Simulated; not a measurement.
Harmonic frequencies (cm⁻¹) at PBE0-D4/def2-TZVP from the program: 62, 68, 202, 233, 299, 384, 473, 523, 609, 749, 784, 842, 891, 922, 957, 1094, 1130, 1170, 1293, 1377, 1406, 1435, 1484, 1484, 1504, 2249, 2262, 3033, 3045, 3073, 3119, 3135, 3610.

Each molecule was computed in one conformer, which needn't be the lowest.

Q: Which molecule is it?
A. `CCN[SiH2]Cl`
B. `BN[SiH2][SiH3]`
C. `C[SiH2]N[SiH3]`
D. `B[N](C)[GeH3]`

A: A.

Wall-clock times of runs on species here: PBE0-D4/def2-TZVP vibrational analysis (4 runs), 63 s to 3 min each. They ran on 2 to 4 threads of various AMD EPYC, Arm Neoverse and Intel Xeon processors, plus one NVIDIA H100 GPU for one of the runs. Shared hosts and GPUs; development build.
